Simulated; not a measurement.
```yaml
crystal:
  periodic: [false, false, false]
  atoms:
    - {symbol: Ge, position_ang: [-0.053180, 0.108212, 0.248179]}
    - {symbol: C, position_ang: [0.072293, -0.013370, 2.198145]}
    - {symbol: C, position_ang: [1.086191, -1.074700, 2.628718]}
    - {symbol: H, position_ang: [-0.920807, -0.208554, 2.637762]}
    - {symbol: H, position_ang: [0.376494, 0.985501, 2.556104]}
    - {symbol: H, position_ang: [1.179502, -1.131784, 3.725650]}
    - {symbol: H, position_ang: [0.804903, -2.076953, 2.266165]}
    - {symbol: H, position_ang: [2.086136, -0.855696, 2.221062]}
    - {symbol: N, position_ang: [1.554050, 0.228313, -0.632185]}
    - {symbol: C, position_ang: [2.302664, 1.463267, -0.619386]}
    - {symbol: C, position_ang: [2.356286, -0.938959, -0.912716]}
    - {symbol: H, position_ang: [3.130415, 1.457009, 0.125544]}
    - {symbol: H, position_ang: [1.638364, 2.308740, -0.382339]}
    - {symbol: H, position_ang: [2.765594, 1.662401, -1.608179]}
    - {symbol: H, position_ang: [1.742530, -1.849826, -0.839005]}
    - {symbol: H, position_ang: [2.784879, -0.895626, -1.935775]}
    - {symbol: H, position_ang: [3.214016, -1.048440, -0.211682]}
    - {symbol: N, position_ang: [-0.898420, 1.685309, -0.205687]}
    - {symbol: C, position_ang: [-1.960072, 2.211309, 0.618895]}
    - {symbol: C, position_ang: [-1.022033, 2.046793, -1.600099]}
    - {symbol: H, position_ang: [-1.981648, 3.318781, 0.572176]}
    - {symbol: H, position_ang: [-1.812899, 1.934483, 1.674558]}
    - {symbol: H, position_ang: [-2.972462, 1.858964, 0.316814]}
    - {symbol: H, position_ang: [-0.185455, 1.622528, -2.177573]}
    - {symbol: H, position_ang: [-1.970934, 1.694565, -2.062976]}
    - {symbol: H, position_ang: [-0.992022, 3.148016, -1.725036]}
    - {symbol: N, position_ang: [-0.771529, -1.462608, -0.405767]}
    - {symbol: C, position_ang: [-1.729574, -2.226411, 0.356417]}
    - {symbol: C, position_ang: [-0.931146, -1.611786, -1.835542]}
    - {symbol: H, position_ang: [-2.787131, -1.946429, 0.147908]}
    - {symbol: H, position_ang: [-1.561176, -2.106392, 1.437767]}
    - {symbol: H, position_ang: [-1.636816, -3.307973, 0.130363]}
    - {symbol: H, position_ang: [-0.178227, -1.010415, -2.369180]}
    - {symbol: H, position_ang: [-0.792715, -2.668751, -2.141232]}
    - {symbol: H, position_ang: [-1.936049, -1.299498, -2.197859]}
basis:
  gaussian: {orbitals: def2-TZVP}
magnetization: {spin_polarized: true, initial_magnetization: 2}
hamiltonian: {xc: pbe0, dispersion: d4}
scf: {omitted_lower_state_checks: [starts]}
output: {orbitals: {seedname: orbitals}}
```

```sh
$ dft run in.yaml --threads 4 --pin off --events-out ev --progress --plain --max-ram 6963MiB
```

Task: Does this run fit into the memory that it is given?

Result: No. It has 527 basis functions, and the program plans for 9 GiB where 7 GiB are given.

Timing: the PBE0-D4/def2-TZVP single point behind this (35 atoms in its input) lasted 17 s of wall time on 4 threads of Arm Neoverse V1. The host was shared, so the time is rough. The program was a development build.
